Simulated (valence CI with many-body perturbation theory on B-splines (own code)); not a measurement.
**Energy levels of Fl81+**

Level of theory: configuration interaction combined with many-body perturbation theory (CI+MBPT): five valence electrons over a frozen Dirac-Fock core [Ar] 3d10, a basis of 11 s, 11 p, 10 d, 8 f, 5 g, 2 h functions for each j, with the one-electron correlation potential Σ1, the two-electron term Σ2, the three-electron term Σ3, Breit, model QED; selected CI, second order for the rest, scaled by the run's own slope (own B-spline code, finite nucleus).

No measured spectrum was set against this ion. As an estimate, large intervals hold to a few tenths of a per cent, small ones and those within an open d or f shell to about a per cent. Among the levels kept, up to 2300 cm⁻¹ of a level comes from second order outside the variational space, and about a tenth of that is noise between levels of different J, which matters for small intervals. The start configuration was taken from a lighter ion of the sequence.

Levels 46 to 90 of 172, with energies above the lowest level, (4s^2 4p1/2^2 4p3/2) J=3/2. "Leading %" is the weight of the configuration and term that name the level; weights of strongly mixed levels are sums over their largest components and can fall short. In the jj column 3d3/2^4 stands for four electrons in 3d with j = 3/2. Lifetimes count E1, E2, E3, M1 and M2 decay at the calculated energies, and are blank where another channel may lead or the interval is too uncertain; long ones can be off by a factor of two.

```
No.  Configuration  Term     J  E (eV)  Leading %  Lifetime       g                      Leading jj
 46       4s²4p4d²   ⁴F°   5/2  1855.8         18    305 fs   1.023   4s^2 4p1/2 4d3/2 4d5/2 (84 %)
 47       4s²4p4d²   ²H°   9/2  1855.9         42   1.99 ps   0.988   4s^2 4p1/2 4d3/2 4d5/2 (72 %)
 48       4s²4p4d²   ⁴D°   3/2  1861.9         39    307 fs   1.120   4s^2 4p1/2 4d3/2 4d5/2 (94 %)
 49       4s²4p4d²   ⁴P°   1/2  1864.9         49    342 fs   1.771   4s^2 4p1/2 4d3/2 4d5/2 (99 %)
 50       4s4p²4d²    ⁴F   3/2  1877.8         44   3.50 ps   0.510       4s 4p1/2^2 4d3/2^2 (99 %)
 51       4s²4p²4f   ²G°   7/2  1878.8         48    316 fs   0.935   4s^2 4p1/2 4p3/2 4f5/2 (84 %)
 52       4s²4p²4f   ⁴G°   5/2  1879.0         40    354 fs   0.911   4s^2 4p1/2 4p3/2 4f5/2 (84 %)
 53       4s²4p²4f   ⁴F°   3/2  1881.3         70    412 fs   0.561   4s^2 4p1/2 4p3/2 4f5/2 (96 %)
 54       4s²4p²4f   ²F°   7/2  1881.5         18   28.0 fs   1.076   4s^2 4p1/2 4p3/2 4f5/2 (53 %)
 55       4s²4p²4f   ²F°   5/2  1884.1         38   37.9 fs   1.017   4s^2 4p1/2 4p3/2 4f5/2 (63 %)
 56       4s4p²4d²    ⁴F   5/2  1888.2         22   2.88 ps   1.037       4s 4p1/2^2 4d3/2^2 (99 %)
 57       4s²4p²4f   ²D°   3/2  1895.8         43   58.9 fs   0.999   4s^2 4p1/2 4p3/2 4f5/2 (77 %)
 58       4s²4p²4f   ²H°   9/2  1897.7         40    235 fs   1.005   4s^2 4p1/2 4p3/2 4f5/2 (71 %)
 59       4s²4p²4f   ²P°   1/2  1901.4         65    543 fs   0.430   4s^2 4p1/2 4p3/2 4f5/2 (99 %)
 60       4s²4p²4f   ²F°   5/2  1901.7         19   20.4 fs   1.093   4s^2 4p1/2 4d3/2 4d5/2 (57 %)
 61       4s4p²4d²    ⁴P   1/2  1901.9         42   2.88 ps   2.102       4s 4p1/2^2 4d3/2^2 (99 %)
 62       4s²4p4d²   ²P°   3/2  1903.6         22   16.9 fs   1.261   4s^2 4p1/2 4d3/2 4d5/2 (75 %)
 63       4s²4p4d²   ²F°   7/2  1912.8         20   27.1 fs   1.113   4s^2 4p1/2 4d3/2 4d5/2 (50 %)
 64       4s²4p²4f   ⁴F°   9/2  1940.5         45    949 fs   1.224   4s^2 4p1/2 4p3/2 4f7/2 (99 %)
 65       4s²4p²4f   ²G°   7/2  1942.9         41    394 fs   1.130   4s^2 4p1/2 4p3/2 4f7/2 (92 %)
 66       4s²4p²4f   ²D°   5/2  1944.2         47   1.02 ps   1.192   4s^2 4p1/2 4p3/2 4f7/2 (98 %)
 67       4s²4p²4f   ²H°  11/2  1947.9         66   1.12 ps   1.139  4s^2 4p1/2 4p3/2 4f7/2 (100 %)
 68       4s²4p²4f   ²F°   7/2  1948.3         72   1.01 ps   1.139   4s^2 4p1/2 4p3/2 4f7/2 (96 %)
 69       4s²4p²4f   ²G°   9/2  1949.8         70   1.20 ps   1.110   4s^2 4p1/2 4p3/2 4f7/2 (94 %)
 70       4s²4p²4f   ²F°   5/2  1959.6         49    653 fs   0.980   4s^2 4p1/2 4p3/2 4f7/2 (98 %)
 71       4s²4p²4f   ²P°   3/2  1961.7         54    905 fs   1.116   4s^2 4p1/2 4p3/2 4f7/2 (97 %)
 72       4s²4p4d²   ⁴D°   7/2  2064.1         39    167 fs   1.236       4s^2 4p1/2 4d5/2^2 (96 %)
 73       4s²4p4d²   ²G°   9/2  2067.5         37    194 fs   1.119       4s^2 4p1/2 4d5/2^2 (97 %)
 74       4s²4p4d²   ²P°   3/2  2069.5         29    180 fs   1.297       4s^2 4p1/2 4d5/2^2 (98 %)
 75       4s²4p²5s    ⁴P   1/2  2069.9         45   10.3 fs   1.993         4s^2 4p1/2^2 5s (100 %)
 76       4s4p²4d²    ⁴F   7/2  2070.0         21    758 fs   1.158   4s 4p1/2^2 4d3/2 4d5/2 (81 %)
 77       4s²4p4d²   ²F°   5/2  2071.5         39    194 fs   1.079       4s^2 4p1/2 4d5/2^2 (98 %)
 78       4s4p²4d²    ⁴F   5/2  2073.0         21    510 fs   1.166   4s 4p1/2^2 4d3/2 4d5/2 (85 %)
 79       4s4p²4d²    ²G   9/2  2075.3         17   2.10 ps   1.141   4s 4p1/2^2 4d3/2 4d5/2 (66 %)
 80       4s4p²4d²    ⁴P   3/2  2079.2         26    416 fs   1.486   4s 4p1/2^2 4d3/2 4d5/2 (94 %)
 81       4s4p²4d²    ²G   7/2  2085.9         15    214 fs   0.969   4s 4p1/2^2 4d3/2 4d5/2 (76 %)
 82       4s²4p4d²   ²P°   1/2  2086.7         69    188 fs   0.644       4s^2 4p1/2 4d5/2^2 (99 %)
 83       4s4p²4d²    ²F   5/2  2090.8         23    234 fs   1.082   4s 4p1/2^2 4d3/2 4d5/2 (86 %)
 84        4s4p³4f    ⁴D   3/2  2092.2         12    393 fs   1.041   4s 4p1/2^2 4d3/2 4d5/2 (49 %)
 85        4s4p³4f    ⁴F   5/2  2096.5         19    313 fs   1.030   4s 4p1/2^2 4p3/2 4f5/2 (79 %)
 86        4s4p³4f    ⁴F   7/2  2096.5         17    233 fs   1.124   4s 4p1/2^2 4p3/2 4f5/2 (81 %)
 87        4s4p³4f    ⁴D   1/2  2099.7         59    464 fs  -0.023   4s 4p1/2^2 4p3/2 4f5/2 (99 %)
 88        4s4p³4f    ⁴D   3/2  2102.9         19    344 fs   1.014   4s 4p1/2^2 4d3/2 4d5/2 (50 %)
 89       4s4p²4d²    ²P   1/2  2103.1         34    361 fs   1.279   4s 4p1/2^2 4d3/2 4d5/2 (98 %)
 90        4s4p³4f    ⁴G   9/2  2113.0         17    234 fs   1.165   4s 4p1/2^2 4p3/2 4f5/2 (63 %)
```

Where two levels of one J and parity lie close, their mixing, g and order are uncertain.

The calculation behind this took 4.3 min on one thread of Arm Neoverse V1. The host was shared with other jobs, which can slow a run.
